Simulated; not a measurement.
Basis sets compared for Cu(AsH3)Ph (C6H8AsCu). The state is a singlet with charge 0. Geometry r2SCAN-D4/def2-SVP. The program on 2 threads of AMD EPYC 7R13 on a shared host and a share (18 GiB) of an NVIDIA H100 80GB HBM3; times are rough, and most runs start from earlier orbitals.

Cartesian coordinates in Å:
```
Cu 1.287 1.164 -0.049
As 3.034 2.641 -0.156
H 2.806 4.114 -0.417
H 4.116 2.450 -1.197
H 3.965 2.818 1.024
C -0.132 -0.087 0.020
C -1.280 0.043 -0.794
C -2.328 -0.884 -0.755
C -2.263 -1.982 0.109
C -1.142 -2.140 0.929
C -0.099 -1.207 0.881
H -1.368 0.890 -1.485
H -3.202 -0.749 -1.403
H -3.081 -2.709 0.143
H -1.078 -2.996 1.610
H 0.764 -1.366 1.540
```

The restricted singlet is unstable towards broken spin symmetry in Hartree–Fock (as tested in another run); at PBE-D4/def2-SVP, PBE-D4/def2-TZVP, PBE0-D4/def2-SVP, PBE0-D4/def2-TZVP this wasn't settled.

Binding counts from free atoms (Cu doublet, As quartet, H doublet, C triplet) in the same basis, without a counterpoise term.

```json
{"level": "PBE-D4/def2-SVP", "functions": "187", "energy (Eh)": "-4108.2830", "HOMO (eV)": "-4.77", "LUMO (eV)": "-1.40", "binding per atom (eV)": "4.45", "wall time": "4.4 s"}
{"level": "PBE0-D4/def2-SVP", "functions": "187", "energy (Eh)": "-4108.3734", "HOMO (eV)": "-5.88", "LUMO (eV)": "-0.61", "binding per atom (eV)": "4.34", "wall time": "7.5 s"}
```

(1) Estimate the rows for PBE-D4/def2-TZVP, PBE0-D4/def2-TZVP (with forces).

Results:

(1) 
| level | functions | energy (Eh) | HOMO (eV) | LUMO (eV) | binding per atom (eV) | wall time |
| --- | --- | --- | --- | --- | --- | --- |
| PBE-D4/def2-TZVP | 327 | -4109.0578 | -4.99 | -1.57 | 4.37 | 8.5 s |
| PBE0-D4/def2-TZVP (with forces) | 327 | -4109.1342 | -6.07 | -0.77 | 4.27 | 14 s |
